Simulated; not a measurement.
Isolated molecules relaxed with PBE0-D4/def2-TZVP; ΔE leaves out vibrations. CBS: MP2 limit from def2 TZ/QZ plus the TZ coupled-cluster correction, frozen cores. DFT in def2-TZVPP. B3LYP here is the variant with VWN-RPA as its local correlation; programs differ in this. One conformer a species, not always the lowest.

Consider the ligand exchange at the Si–O bond: `C=C[Si](N)(Cl)O[SiH3]` + `[CH3][AlH][OH]` → `[CH3][AlH][O][SiH3]` + `C=C[Si](N)(O)Cl`.

`C=C[Si](N)(Cl)O[SiH3]`:

```xyz
15

C     0.597    2.436    0.352
C     1.373    1.357    0.324
Si    0.714   -0.346    0.091
N     1.474   -1.115   -1.215
Cl    1.128   -1.549    1.716
O    -0.908   -0.219   -0.008
Si   -2.291   -1.074    0.199
H    -0.481    2.359    0.248
H     1.001    3.436    0.480
H     2.449    1.481    0.433
H     1.573   -2.115   -1.256
H     1.521   -0.684   -2.123
H    -3.386   -0.324   -0.465
H    -2.594   -1.224    1.644
H    -2.169   -2.421   -0.419
```

`[CH3][AlH][OH]`:

```xyz
8

C     1.027    0.649   -0.362
Al   -0.717   -0.108    0.029
O    -0.768   -1.528    0.962
H     1.221    0.649   -1.440
H     1.831    0.092    0.125
H     1.088    1.692   -0.037
H    -2.092    0.514   -0.470
H    -1.589   -1.961    1.193
```

`[CH3][AlH][O][SiH3]`:

Z-matrix (Å, degrees):
```
C
Al 1 1.942
H 1 1.093 2 112.4
H 1 1.096 2 110.3 3 -119.5
H 1 1.094 2 111.7 3 122.1
O 2 1.688 1 119.8 3 22.6
H 2 1.582 1 124.0 3 -158.2
Si 6 1.621 2 169.7 1 -4.7
H 8 1.489 6 110.8 2 -9.3
H 8 1.488 6 110.1 2 110.7
H 8 1.488 6 110.2 2 -129.3
```

`C=C[Si](N)(O)Cl`:

Cartesian coordinates in Å:
```
C 1.064 1.024 -1.256
C 0.446 -0.152 -1.181
Si -0.502 -0.699 0.308
N -0.879 0.668 1.254
O 0.277 -1.794 1.244
Cl -2.143 -1.748 -0.362
H 1.624 1.329 -2.136
H 1.036 1.734 -0.433
H 0.508 -0.828 -2.032
H -1.233 0.523 2.187
H -1.328 1.461 0.822
H 1.130 -1.518 1.586
```

```tsv
level	ΔE (kJ/mol)	difference from CCSD(T)/CBS
PBE-D4	0.0	-0.3
PBE0-D4	-0.5	-0.8
B3LYP-D4	1.4	1.1
B2PLYP	-2.4	-2.7
r2SCAN	-2.8	-3.1
PBE0	-3.8	-4.1
B3LYP	-3.9	-4.2
HF/def2-TZVPP	-5.7	-6.0
MP2/def2-TZVPP	-0.1	-0.4
SCS-MP2/def2-TZVPP	-1.2	-1.5
CCSD(T)/def2-TZVPP	-1.0	-1.3
HF/def2-QZVPP	-5.6	-5.9
MP2/def2-QZVPP	0.7	0.4
SCS-MP2/def2-QZVPP	-0.5	-0.8
MP2/CBS(def2)	1.2	0.9
CCSD/CBS(def2)	-0.4	-0.7
CCSD(T)/CBS	0.3	0
```

Largest T1 diagnostic among the species: 0.011.

In def2-TZVPP, CCSD(T) changes the Hartree–Fock value by +4.7 kJ/mol (the triples alone add +0.7 kJ/mol) and MP2 changes it by +5.6 kJ/mol. The D4 term adds +5.3 kJ/mol with B3LYP and +3.3 kJ/mol with PBE0; it sums over pairs of atoms, weighted by their polarisabilities, and B3LYP, whose exchange is more repulsive, gets the larger term.

CCSD(T)/CBS has its own doubt, a few kJ/mol and more with outer-core shells, so smaller differences from it don't rank the levels.

Wall times of runs on species here (8 to 15 atoms): PBE-D4/def2-TZVPP single point (4 runs), 3.1 to 6 s each on 2 threads, plus one NVIDIA H100 GPU for 2 of the runs; PBE0-D4/def2-TZVPP single point (4 runs), 2.6 to 6 s each on 2 threads, plus one NVIDIA H100 GPU for 2 of the runs; B3LYP-D4/def2-TZVPP single point (4 runs), 2.4 to 9 s each on 2 threads, plus one NVIDIA H100 GPU for 2 of the runs; PBE0-D4/def2-TZVP relaxation (4 runs), 19 s to 2.7 min each on 2 threads, plus one NVIDIA H100 GPU for 2 of the runs; CCSD(T)/def2-TZVPP single point (4 runs), 5.5 s to 1.7 min each on 2 threads, plus one NVIDIA H100 GPU for 2 of the runs; PBE0-D4/def2-TZVP vibrational analysis (2 runs), 98 s to 3.6 min each on 2 threads. The processor was AMD EPYC 7R13 (where recorded). Some hosts and some GPUs were shared, and the program was a development build.
